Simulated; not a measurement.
Reactions of AlBr2F, SMILES `[F][Al]([Br])[Br]`.

Computed with an electronic-structure code on PBE0-D4/def2-TZVP structures; ΔE is electronic, products minus reactants. CCSD(T)/CBS is the MP2 limit (def2-TZVPP, def2-QZVPP) plus CCSD(T) − MP2 in def2-TZVPP, frozen cores. This one scheme is used for every species, atoms too. Open shells (•) are unrestricted, without spin–orbit coupling. Spin–orbit coupling would lower the free atoms: a little for F. Elements past krypton have def2 core potentials. Bonds to Br, Mo, Sn are less sure, by a few kJ/mol each and by 10 to 20 or more in all where they break to atoms, as the def2 sets lack core-valence functions. Scalar relativity is left out up to krypton. Each species was taken in one conformer, which may not be the lowest.

(1) Order these by ΔE at CCSD(T)/CBS, lowest first. (Best estimate.)
A. `[F][Al]([Br])[Br]` + HCl → `[Cl][Al]([Br])[Br]` + H–F
B. `[F][Al]([Br])[Br]` + `CCSCN` → `[CH3][Al]([Br])[Br]` + `NCSCF`
C. `[F][Al]([Br])[Br]` + `[NH2][Mo]([OH])(=[S])=[S]` → `[NH2][Al]([Br])[Br]` + `[OH][Mo]([F])(=[S])=[S]`
D. `[F][Al]([Br])[Br]` → `[Br][Al][Br]`• + F•
E. `[F][Al]([Br])[Br]` + NH₃ → `[NH2][Al]([F])[Br]` + HBr
F. `[F][Al]([Br])[Br]` + `[NH2][SnH3]` → `[NH2][Al]([F])[Br]` + `[Br][SnH3]`
G. `[F][Al]([Br])[Br]` + `[F][Al]([F])[Cl]` → `[F][Al]([Cl])[Br]` + `[F][Al]([F])[Br]`
H. `[F][Al]([Br])[Br]` + H–F → `[F][Al]([F])[Br]` + HBr

Largest T1 diagnostic: 0.025, for `[OH][Mo]([F])(=[S])=[S]`.

Results:

(1) F (-13.5 kcal/mol), H (-4.3 kcal/mol), G (+0.1 kcal/mol), A (+4.3 kcal/mol), C (+10.6 kcal/mol), E (+14.8 kcal/mol), B (+52.7 kcal/mol), D (+156.4 kcal/mol).

Wall times of runs on species here (2 to 14 atoms): PBE0-D4/def2-TZVPP single point (19 runs), 0.15 to 13 s each; MP2/def2-QZVPP single point (13 runs), 8.5 to 46 s each; PBE0-D4/def2-TZVP relaxation (19 runs), 0.65 s to 2 min each; PBE0-D4/def2-TZVP vibrational analysis (17 runs), 1.2 s to 5 min each. They ran on 2 to 4 threads of various AMD EPYC, Arm Neoverse and Intel Xeon processors (where recorded). Some hosts were shared, and the program was a development build.
